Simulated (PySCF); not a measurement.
Here is a job for PySCF.
```python
from pyscf import gto, scf, dft

mol = gto.M(
    atom='''
Te   -0.005348    0.012234    0.483277
Cl    1.165969   -1.490760   -0.826448
Cl    1.904219    1.503369    0.120414
Cl   -1.146570    1.446389   -0.926392
Cl   -1.907258   -1.496418    0.154168
''',
    basis='sto-3g',
    charge=0,
    spin=0,
    verbose=4,
)

mf = dft.RKS(mol)
mf.xc = 'pbe'
mf.kernel()
mf.analyze()
```

### Question
What is the computed total energy (PBE/STO-3G in PySCF)?

### Answer
-8368.5884 Eh

### Question
Give the HOMO energy at the level PBE/STO-3G.

### Answer
-5.21 eV

### Question
Give the nuclear repulsion energy at the level PBE/STO-3G.

### Answer
1048.5823 Eh
